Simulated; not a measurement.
`B[SiH](C)[SiH3]` + `CB(O)S` → `CB(S)O[SiH3]` + `B[SiH2]C`  (cleavage of the Si–Si bond)

Computed with an electronic-structure code on PBE0-D4/def2-TZVP structures; ΔE is electronic, products minus reactants. CCSD(T)/CBS adds triple-zeta CCSD(T) − MP2 to the extrapolated MP2 energy (def2 sets, frozen cores). DFT in def2-TZVPP. B3LYP here is the variant with VWN-RPA as its local correlation; programs differ in this. Each species was taken in one conformer, which may not be the lowest.

```tsv
species	B3LYP energy (Eh)
`B[SiH](C)[SiH3]`	-647.41715
`CB(O)S`	-539.57375
`CB(S)O[SiH3]`	-830.33145
`B[SiH2]C`	-356.68879
```

Task: Work out ΔE.

Result: ΔE = (-830.33145) + (-356.68879) − (-647.41715) − (-539.57375) = -0.02934 Eh = -0.80 eV. CCSD(T)/CBS gives -0.79 eV.

Largest T1 diagnostic among the species: 0.013.

From r2SCAN to r2SCAN0 (25 % exact exchange), in def2-TZVPP and without D4, ΔE moves by −0.05 eV. Leaving LDA and LC-ωPBE aside and taking each functional with its dispersion term where it has one, the values, not all of them listed here, spread over 0.44 eV, from BHLYP-D4 to PBE-D4. At CCSD(T), def2-SVP lies +0.13 eV from the extrapolated value and def2-TZVPP +0.01 eV.

Wall times of runs on species here (9 to 13 atoms): PBE-D4/def2-TZVPP single point (4 runs), 1.7 to 3 s each; PBE0-D4/def2-TZVP vibrational analysis (4 runs), 82 s to 3.1 min each. They ran on 2 to 4 threads of Arm Neoverse V1 or Arm Neoverse V2 (where recorded). Some hosts were shared with other jobs. The program was a development build.
